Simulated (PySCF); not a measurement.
# Computed vibrations of Dy(CN)2

Dy(CN)2 (singlet in the valence; each metal's 4f electrons, 10 of them, lie in its core potential, out of spins and levels). PySCF 2.14.0, RKS B3LYP, Dy lcecp-0-SVP with ECP56, C def2-SVP, N def2-SVP; non-relativistic Hamiltonian with scalar-relativistic core potentials where named; density fitting; no spin-orbit coupling. Central differences of gradients.

```xyz
5

Dy    0.0000    0.0000    0.0000
C     0.0000    0.0000    2.5331
N     0.0000    0.0000    3.7023
C     0.0000    0.0000   -2.5331
N     0.0000    0.0000   -3.7023
```

Run from Python with OMP_NUM_THREADS=2. Where DIIS fails, smearing, a level shift and second-order steps follow.
It took 20 s on 2 threads of Arm Neoverse V1, on a shared host.

(1) What are the harmonic wavenumbers and infrared intensities?

(2) Is this a minimum?

An lcecp potential fixes the number of 4f electrons, so in runs with it no electron can move into or out of that shell; real Dy(II) is rare or takes another configuration.

Results:

(1) Modes are labelled in D∞h; negative numbers are unstable modes, those under 60 cm⁻¹ near the noise; a finer grid moves soft modes by up to 10 cm⁻¹.
| cm⁻¹ | km/mol | symmetry |
| --- | --- | --- |
| -42 | – | πu |
| -42 | – | πu |
| 48 | 0.0 | πu |
| 48 | 0.0 | πu |
| 85 | 0.0 | πg |
| 85 | 0.0 | πg |
| 291 | 0.0 | σg+ |
| 297 | 140.7 | σu+ |
| 2244 | 62.9 | σu+ |
| 2244 | 0.0 | σg+ |

(2) Probably not: 2 unstable, though so soft as to be near the noise; the lowest moves the atoms so:
```
Dy  -0.14 -0.04  0.00
C    0.63  0.16  0.00
N    0.25  0.07  0.00
C    0.63  0.16  0.00
N    0.25  0.07  0.00
```
